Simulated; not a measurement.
CH₆AlBSSe, SMILES `CB[Se][AlH][SH]`. Charge 0, multiplicity 1. Geometry: relaxed with PBE0-D4/def2-TZVP. It is one conformer, not always the lowest.

```xyz
11

C     0.107   -1.734    1.098
B     0.322   -0.347    0.438
Se    1.873    0.359   -0.416
Al    0.059    1.845   -0.561
S    -1.115    1.893   -2.411
H    -0.721   -2.255    0.603
H    -0.206   -1.610    2.142
H     0.991   -2.371    1.068
H    -0.685    0.388    0.486
H    -0.160    2.985    0.500
H    -0.464    0.847   -2.949
```

Question: What is the dipole moment at r2SCAN/def2-TZVPP? (Estimate.)

Answer: The calculation gave: 2.30 D, with components (0.19, -1.98, 1.15) D in this frame, pointing from negative to positive charge.

Question: And with PBE, B3LYP, ωB97M-V? (An estimate is asked.)

Answer: The calculation gave: PBE 2.16 D, B3LYP 2.14 D, ωB97M-V 2.18 D.

Question: Give the Mulliken charges with r2SCAN, PBE, ωB97M-V in def2-TZVPP. (Best estimate.)

Answer: the program gave:
```
atom  r2SCAN    PBE  ωB97M-V
  C1   -0.20  -0.30    -0.30
  B2    0.08   0.05     0.02
 Se3   -0.11  -0.09    -0.13
 Al4    0.38   0.29     0.28
  S5   -0.30  -0.28    -0.28
  H6    0.07   0.11     0.12
  H7    0.07   0.11     0.12
  H8    0.07   0.11     0.11
  H9   -0.03  -0.01     0.04
 H10   -0.15  -0.12    -0.11
 H11    0.11   0.12     0.12
```

B3LYP here is the variant with VWN-RPA as its local correlation; programs differ in this.

Wall times of runs on this molecule (11 atoms): PBE0-D4/def2-TZVPP single point, 6.5 s; wB97M-V/def2-TZVPP single point, 23 s; PBE0-D4/def2-TZVP relaxation, 72 s. They ran on 4 threads of Arm Neoverse V1. The hosts were shared, and the program was a development build.
